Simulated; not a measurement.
V2+, configuration [Ar] 3d2.5 4d0.5 (fractional occupations, a model configuration). All-electron calculation, non-relativistic Kohn-Sham, exchange-only B88, spin-polarised, spherical densities, point nucleus; open shells are filled with parallel spins first. Program: a radial shooting solver on a logarithmic mesh with Libxc functionals.

Normalised radial functions P(r) = r R(r), r in bohr:

r         3s down    3p up   3d up
0.00383    0.0838   0.0019  0.0000
0.005852   0.1221   0.0043  0.0000
0.008871   0.1722   0.0097  0.0001
0.01355    0.2344   0.0214  0.0002
0.02055    0.2970   0.0453  0.0006
0.0314     0.3363   0.0935  0.0021
0.04798    0.3010   0.1810  0.0067
0.07273    0.1327   0.3147  0.0198
0.1111    -0.1936   0.4753  0.0550
0.1685    -0.5296   0.5555  0.1353
0.2574    -0.5402   0.3713  0.2946
0.3902     0.0397  -0.1744  0.5312
0.5963     0.8764  -0.8424  0.7782
0.9112     1.1201  -1.0630  0.8724
1.381      0.6476  -0.6988  0.7244
2.111      0.1662  -0.2326  0.4242
3.199      0.0158  -0.0334  0.1569
4.889      0.0003  -0.0013  0.0276
7.411      0.0000  0.0000  0.0016
11.32      0.0000  0.0000  0.0000

3s down: eigenvalue -87.393 eV, 2 radial nodes at r = 0.0882, 0.382 bohr, <r> = 0.952 bohr, 90 % of the charge inside 1.42 bohr. 3p up: eigenvalue -65.065 eV, 1 radial node at r = 0.349 bohr, <r> = 1.01 bohr, 90 % of the charge inside 1.55 bohr. 3d up: eigenvalue -25.741 eV, 0 radial nodes, <r> = 1.25 bohr, 90 % of the charge inside 2.11 bohr.

Time and hardware: the calculation behind this took 0.19 s on one thread (processor not recorded).
